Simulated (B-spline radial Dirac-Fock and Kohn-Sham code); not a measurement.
**2p1/2 emission of Bk²⁺**

System: berkelium as Bk²⁺, [Rn] 5f9, inside a Watson sphere of charge -2 and radius 1.8 Å (a model of the Madelung potential; inside it an electron's potential energy is raised by 16.0 eV).

Method: independent-particle radiative and Coulomb Auger rates from relativistic LDA hole-state orbitals, with Dirac-Fock energies. Computed with an atomic code on a B-spline grid.

```
       line  multipole  energy (eV)  width (meV)  share (%)
 Lη (L2-M1)         E1      17816.7          117       2.12
      L2-M3         E2      19385.6         6.60      0.120
Lβ1 (L2-M4)         E1      20015.5         4160       75.3
Lγ5 (L2-N1)         E1      22615.6         32.6      0.590
      L2-N3         E2      23116.2         2.07     0.0375
Lγ1 (L2-N4)         E1      23411.1          978       17.7
      L2-N6         E2      23858.0         7.04      0.128
      L2-O1         E1      23965.6         8.89      0.161
Lγ6 (L2-O4)         E1      24235.4          207       3.76
      L2-P1         E1      24312.7         1.80     0.0326
```

The listed lines hold 99.9 % of the radiative rate. The radiative width is 5.52 eV in the length form and 5.66 eV in the velocity form; the two differ because the transition energies are not eigenvalue differences of the potential that gave the orbitals.
